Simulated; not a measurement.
Reactions of `[NH2][GaH][SeH]`.

Isolated molecules relaxed with PBE0-D4/def2-TZVP; ΔE leaves out vibrations. CCSD(T)/CBS adds triple-zeta CCSD(T) − MP2 to the extrapolated MP2 energy (def2 sets, frozen cores). This one scheme is used for every species, atoms too. Functionals use def2-TZVPP. Open shells (•) are unrestricted, without spin–orbit coupling. Spin–orbit coupling would lower the free atoms: clearly for Ga, Se. Elements past krypton have def2 core potentials. Bonds to Br, Ga, Se, Sn are less sure, by a few kJ/mol each and by 10 to 20 or more in all where they break to atoms, as the def2 sets lack core-valence functions. Scalar relativity is left out up to krypton. One conformer a species, not always the lowest.

```tsv
reaction	ωB97M-V (eV)	MP2/CBS(def2) (eV)	PBE-D4 (eV)	CCSD(T)/CBS(def2) (eV)
`[NH2][GaH][SeH]` + `N=CC[SiH3]` → `N=C[CH2][GaH][NH2]` + `[SiH3][SeH]`	0.52	0.47	0.47	0.48
`[NH2][GaH][SeH]` → `[NH2][GaH]`• + `[SeH]`•	3.55	3.95	3.59	3.80
`[NH2][GaH][SeH]` + NH₃ → `[NH2][GaH][NH2]` + H₂Se	0.73	0.75	0.79	0.72
`[NH2][GaH][SeH]` + H–F → `[F][GaH][SeH]` + NH₃	-0.54	-0.38	-0.53	-0.42
`[NH2][GaH][SeH]` → Ga• + 4 H• + N• + Se•	20.36	20.78	20.63	20.65
`[NH2][GaH][SeH]` + `N=C[SiH](N)F` → `N=[CH][GaH][NH2]` + `N[SiH](F)[SeH]`	0.58	0.54	0.55	0.56
`[NH2][GaH][SeH]` + `CB(N)F` → `NB(F)[SeH]` + `[CH3][GaH][NH2]`	0.78	0.72	0.74	0.74
`[NH2][GaH][SeH]` + HBr → `[NH2][GaH][Br]` + H₂Se	-0.34	-0.29	-0.28	-0.30
`[NH2][GaH][SeH]` + `ClC[SiH2][SnH3]` → `Cl[CH2][GaH][SeH]` + `N[SiH2][SnH3]`	0.12	0.15	0.12	0.14
```

Largest T1 diagnostic: 0.016, for `[NH2][GaH]`•.

Wall-clock times of runs on species here (2 to 12 atoms): PBE-D4/def2-TZVPP single point (22 runs), 0.2 to 4 s each on 2 to 4 threads; PBE0-D4/def2-TZVP vibrational analysis (20 runs), 1.2 s to 4.1 min each on 2 to 4 threads, plus one NVIDIA H100 GPU for one of the runs. They ran on various AMD EPYC, Arm Neoverse and Intel Xeon processors (where recorded). Some hosts and some GPUs were shared with other jobs. The program was a development build.
